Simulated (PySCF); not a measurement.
# A survey of 31P NMR shifts

Non-relativistic Hamiltonian, rapidly exchanging positions averaged, single conformer, gas phase. GFN2-xTB structure; NMR shieldings at PBE0/pcSseg-1/GIAO; PySCF.

Shieldings were converted by a linear fit to measured shifts: 31P (scatter 18.1 ppm rms vs H3PO4, solution or neat liquid). Occasional misses reach two or three times the rms, and more in compound classes unlike the fitted ones.

Task: Give the 31P shifts of `COc1ccncp1`, `Cc1cc(C=O)pc(C=O)c1`.

Result: 
| compound | environment | δ (ppm) |
| --- | --- | --- |
| COc1ccncp1 | phosphorus bonded to 2 C, in a 6-membered ring | 120.9 |
| Cc1cc(C=O)pc(C=O)c1 | phosphorus bonded to 2 C, in a 6-membered ring | 240.8 |

Task: Match the shifts 237.4, 154.3, 116.8, -168.6, -218.1 ppm to `COc1ccc(P=C=O)cc1`, `COc1cpccn1`, `COc1cnccp1`, `CC(=O)c1cpc[nH]1`, `CC#C[SiH2]S[Si@@H](P)Cl`.

Result: 237.4: COc1cpccn1 (phosphorus bonded to 2 C, in a 6-membered ring); 154.3: COc1cnccp1 (phosphorus bonded to 2 C, in a 6-membered ring); 116.8: CC(=O)c1cpc[nH]1 (phosphorus bonded to 2 C, in a 5-membered ring); -168.6: COc1ccc(P=C=O)cc1 (phosphorus bonded to 2 C); -218.1: CC#C[SiH2]S[Si@@H](P)Cl (phosphorus bonded to Si, 2 H).

Cost: 7 timed runs behind this (PBE0/pcSseg-1 NMR shielding; inputs of 14 to 18 atoms) took 23 s to 2.4 min of wall time each (median 39 s), on one thread of Arm Neoverse V1 (where recorded). Some hosts were shared with other jobs, which can slow a run.
